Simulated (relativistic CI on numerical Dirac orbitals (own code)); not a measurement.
**Og⁶²⁺: q coefficients and field-shift factors**

These numbers are calculated, not measured: Dirac-Coulomb-Breit CI, separate exchange-only KLI orbitals for each configuration, derivatives by finite differences, unscaled Slater integrals, QED left out (own radial code, finite nucleus).

Configuration list (outside the closed core [Ar] 3d10 4p6): 4s²4d¹⁰4f¹⁰, 4s²4d⁹4f¹¹, 4s²4d¹⁰4f⁸5s², 4s4d¹⁰4f¹¹, 4d¹⁰4f¹². Levels of other configurations are missing.

With x = (α/α₀)² − 1 an excitation energy changes as ω = ω₀ + qx; K = 2q/ω₀ is the relative enhancement. Terms are leading LS components, so labels can repeat. The field-shift factor is F = δν/δ⟨r²⟩ for the transition from the lowest level.

Lowest level 4s²4d¹⁰4f¹⁰ ⁵I8.

| Level | ω₀ (cm⁻¹) | q (cm⁻¹) | F (GHz/fm²) |
| --- | --- | --- | --- |
| 4s²4d¹⁰4f¹⁰ ³G5 | 78119 | 5434 | 10 |
| 4s²4d¹⁰4f¹⁰ ³D2 | 89646 | 6229 | 10.8 |
| 4s²4d¹⁰4f¹⁰ ³H6 | 136184 | 15480 | 22.4 |
| 4s²4d¹⁰4f¹⁰ ³F4 | 155155 | 15840 | 23.9 |
| 4s²4d¹⁰4f¹⁰ ³F4 | 161947 | 11960 | 22.6 |
| 4s²4d¹⁰4f¹⁰ ¹D2 | 229553 | 23840 | 35.9 |
| 4s²4d¹⁰4f¹⁰ ³P0 | 350547 | 38960 | 57.5 |
| 4s²4d¹⁰4f¹⁰ ⁵I7 | 408772 | 392900 | 246 |
| 4s²4d¹⁰4f¹⁰ ⁵I8 | 443066 | 381600 | 245 |
| 4s²4d¹⁰4f¹⁰ ⁵F5 | 482487 | 399000 | 256 |
| 4s²4d¹⁰4f¹⁰ ³G4 | 484974 | 396200 | 255 |
| 4s²4d¹⁰4f¹⁰ ³L9 | 488738 | 377500 | 250 |
| 4s²4d¹⁰4f¹⁰ ³H6 | 490664 | 395400 | 256 |

At this charge energies of transitions that change n are usually good to better than 1 %, and those within a shell (Δn = 0) to a few per cent.

Task: Which transition from the lowest level has the largest |K|?

Result: 4s²4d¹⁰4f¹⁰ ⁵I7 at 408772 cm⁻¹, K = 1.92.
